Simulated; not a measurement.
`B[SiH](F)I` and `B[SiH](F)S` differ in one atom or group.

PBE0-D4/def2-TZVP geometries, multiplicity 1. Each molecule was computed in one conformer, which needn't be the lowest. `B[SiH](F)I` holds a close contact that its SMILES doesn't draw: I···B 2.62 Å. `B[SiH](F)S` holds a close contact that its SMILES doesn't draw: S···B 2.08 Å.

Elements past krypton have def2 core potentials.  Spin–orbit coupling is left out; it splits and shifts lone-pair levels of the heavy atoms by tenths of an eV.

```json
{"property": "size of the dipole moment (PBE/def2-TZVPP) / D", "`B[SiH](F)I`": "0.97"}
{"property": "HOMO–LUMO gap (ωB97M-V/def2-TZVPP) / eV", "`B[SiH](F)I`": "10.20"}
{"property": "zero-point energy (PBE0-D4/def2-TZVP) / kJ/mol", "`B[SiH](F)I`": "87.7"}
{"property": "HOMO energy (ωB97M-V/def2-TZVPP) / eV", "`B[SiH](F)I`": "-10.04"}
{"property": "LUMO energy (ωB97M-V/def2-TZVPP) / eV", "`B[SiH](F)I`": "0.16"}
{"property": "LUMO energy (PBE0/def2-TZVPP) / eV", "`B[SiH](F)I`": "-1.64"}
```

**Question.** What does the change do to each property? (Estimate.)

**Answer.** Computed: 
```tsv
property	`B[SiH](F)S`	shift
size of the dipole moment (PBE/def2-TZVPP) / D	1.06	0.09
HOMO–LUMO gap (ωB97M-V/def2-TZVPP) / eV	10.68	0.48
zero-point energy (PBE0-D4/def2-TZVP) / kJ/mol	112.8	25.1
HOMO energy (ωB97M-V/def2-TZVPP) / eV	-9.56	0.48
LUMO energy (ωB97M-V/def2-TZVPP) / eV	1.12	0.96
LUMO energy (PBE0/def2-TZVPP) / eV	-0.64	1.00
```

With PBE0 the HOMO rises by 0.50 eV and the LUMO rises by 1.00 eV, so the gap widens by about 0.50 eV. PBE moves the HOMO by 0.49 eV and ωB97M-V by 0.48 eV. The zero-point energy changes by 25.1 kJ/mol with +3 modes. Dipoles are sizes alone; their direction can turn.

Wall times of runs on species here (7 to 8 atoms): PBE0-D4/def2-TZVPP single point (2 runs), 2.7 to 3.7 s each; B97M-V/def2-TZVPP single point (2 runs), 8 to 13 s each; wB97M-V/def2-TZVPP single point (2 runs), 9.5 to 15 s each; PBE0-D4/def2-TZVP relaxation (2 runs), 24 to 45 s each; PBE0-D4/def2-TZVP vibrational analysis (2 runs), 91 s to 2.3 min each. They ran on 2 threads of AMD EPYC 7B13 or Arm Neoverse V1. The hosts were shared with other jobs. The program was a development build.
